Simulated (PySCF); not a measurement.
An unknown is described by computed data only.

Formula: CH4BrNSi.

| Quantity | Value |
| --- | --- |
| Dipole | 2.15 D [CAM-B3LYP/def2-SVPD] |
| Rotational structure | rotational constants A, B, C: 6.668, 2.015, 1.576 GHz [PBE0-D3(BJ)/def2-SVP] |
| UV, strongest line | among the 10 lowest singlet transitions: S10 at 8.03 eV (154 nm, f = 0.191) [TDDFT CAM-B3LYP/def2-SVPD] |
| Polarisability | 67.1 au [CAM-B3LYP/def2-SVPD] |
| 1H NMR | chemical shifts (computed TMS as zero) by class: 13.58 (1 H), 9.05 (1 H), 5.25 (2 H) ppm [GIAO PBE0/pcSseg-1] |
| NMR, other nuclei | isotropic shieldings of nuclei other than C and H, by class: -192 (1 N), 375 (1 Si), 2867 (1 Br) ppm [GIAO PBE0/pcSseg-1] |
| Triplet | lowest triplet excitation (Tamm–Dancoff): 3.55 eV [TDA CAM-B3LYP/def2-SVPD] |
| 13C NMR | chemical shifts (computed TMS as zero) by class: 183.0 (1 C) ppm [GIAO PBE0/pcSseg-1] |

Electronic properties: PySCF, gas phase, density fitting. Levels stand in brackets. Geometry: PBE0-D3(BJ)/def2-SVP, one conformer, isolated molecule. The calculation is non-relativistic and has no spin–orbit coupling, an omission that weighs most on bromine. NMR classes are plain means over equivalent atoms (diastereotopic ones count apart unless rotation or inversion swaps them), as if these changed places fast.

Question: What is the compound? Reason from the data.

Answer: Numbering: `[H]/[N:1]=[CH:2]\[SiH2:3][Br:4]`. Its formula, CH4BrNSi, gives 1 degree of unsaturation: 0 rings and 1 π bond in the structure found. The one carbon: C=N carbon [C2] (183.0 ppm). Hydrogen classes from least to most shielded: 1 H on a C=N nitrogen, N1 (13.58 ppm), 1 H on a C=N carbon, C2 (9.05 ppm), 2 H on an SiH2 silicon, Si3 (5.25 ppm). The other shieldings belong to: -192 ppm, C=N nitrogen [N1]; 375 ppm, SiH2 silicon [Si3]; 2867 ppm, bromine bonded to Si [Br4]. The optimised geometry has point group Cs and is an asymmetric top. Structure: `[H]/N=C\[SiH2]Br`. Computed isomers that give other values at the same levels: `C=N[SiH2]Br` (rotational constant A: 10.978 GHz; this holds for the one conformer computed). The assignments are read from this structure; whether some other isomer fits the data as well wasn't checked.

Shape of the structure used: `[H]/[N:1]=[CH:2]\[SiH2:3][Br:4]`: N1–C2–Si3–Br4 1°.

Wall-clock times with 8 atoms in the input: PBE0/pcSseg-1 NMR shielding, 15 s; PBE0-D3(BJ)/def2-SVP geometry optimisation (2 runs), 39 to 50 s each; TDDFT CAM-B3LYP/def2-SVPD, 97 s. They ran on one thread of Arm Neoverse N1 or Intel Xeon Platinum 8175M. The times give a sense of scale, and aren't a controlled comparison. The hosts were shared, so the times are rough.
